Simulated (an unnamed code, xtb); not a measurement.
One start, two levels: WO2Cl2, start shape: square pyramidal with the centre at the apex.

```xyz
5

W      0.1434     0.6390     0.5214
O     -0.2363     1.4686    -1.4008
O     -1.9656     0.3822     0.4064
Cl    -0.0832    -1.9438     1.3990
Cl     2.1416    -0.5461    -0.9260
```
Charge 0, spin multiplicity 1.

With GFN2-xTB as run in xtb 6.7.1 the first stationary point (first-order saddle, 119i cm⁻¹; C2v, four-coordinate with largest angles of 163° and 163°, trans Cl/O, Cl/O, probably held by the symmetry of the start) lies 3.73 eV below the start; after following the imaginary mode down by a further 2.45 eV, the intended bonds are there, in a shape that is tetrahedral; point group C2v.

### Question
What does B3LYP (VWN5)/def2-TZVP with def2 ECPs, restricted in the unnamed code give from the same start?

### Answer
The same connectivity: the first stationary point (first-order saddle, 243i cm⁻¹; Cs, four-coordinate with largest angles of 160° and 160°, trans Cl/O, Cl/O, probably held by the symmetry of the start) lies 7.30 eV below the start; after following the imaginary mode down by a further 4.09 eV, the intended bonds are there, in a shape that is tetrahedral; point group C2v.
Bond lengths (Å): W1–O2 1.705, W1–O3 1.705, W1–Cl4 2.274, W1–Cl5 2.274; angles (°): O2–W1–O3 106.9, O2–W1–Cl4 109.1, O2–W1–Cl5 109.1, O3–W1–Cl4 109.1, O3–W1–Cl5 109.1, Cl4–W1–Cl5 113.2. Spin–orbit coupling is left out, which matters for heavy atoms. Bonds are judged by distance (1.2 times the sum of covalent radii, 1.32 for bridging hydrogen, 1.5 where pieces are held stiffly; atoms across a flat four-ring of two O, N, S or halogen bridges, and doubly bridged s-block atoms, are not joined).
